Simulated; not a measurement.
Results of a calculation; reference values are marked as such.
All-electron atom: Ac3+ in [Rn]. Level of theory: scalar-relativistic Kohn-Sham, SCAN, spin-polarised, spherical densities, finite nucleus; meta-GGA in the generalised Kohn-Sham scheme; Fermi nuclear charge, rms radius 5.6697 fm (a radial shooting solver on a logarithmic mesh with Libxc functionals).

Normalised radial functions P(r) = r R(r), r in bohr:

```
   r/bohr * 5p, o 5d, + 6s (the largest magnitude, 1.27, reaches the edge; | marks zero, & curves that meet)
 0.000759                             &+
  0.00102                             &+
 0.001361                             &+
  0.00183                             & +
  0.00246                             & +
 0.003308                             o*+
 0.004447                             o*+
 0.005979                             o *+
 0.007975                             o &
  0.01072                             o + *
  0.01441                             o+   *
  0.01938                            +|o     *
  0.02606                          +  | o     *
  0.03503                         +   |  o    *
  0.04672                          +  |    &
  0.06282                            +*       o
  0.08446                      *      |  +      o
   0.1136                  *          |    +  o
   0.1527                       *     | o+
   0.2053                      o  +   |      *
   0.2738               o     +       |               *
   0.3681                    o       +|        *
   0.4948                  *          |    o   +
   0.6653  *                          |        +          o
   0.8945   *                     +   |                        o
    1.193            +  *             |                  o
    1.604         +               *   |        o
    2.157                +           *|  o
    2.899                        +    *o
    3.898                            +&
    5.241                             &
```

5p: eigenvalue -200.11 eV, 3 radial nodes at r = 0.0623, 0.179, 0.427 bohr, <r> = 0.804 bohr, 90 % of the charge inside 1.15 bohr. 5d: eigenvalue -103.17 eV, 2 radial nodes at r = 0.163, 0.452 bohr, <r> = 0.960 bohr, 90 % of the charge inside 1.40 bohr. 6s: eigenvalue -62.964 eV, 5 radial nodes at r = 0.0163, 0.0666, 0.171, 0.379, 0.837 bohr, <r> = 1.60 bohr, 90 % of the charge inside 2.27 bohr.

Run time: the run behind this needed 0.23 s of wall time on one thread (processor not recorded).
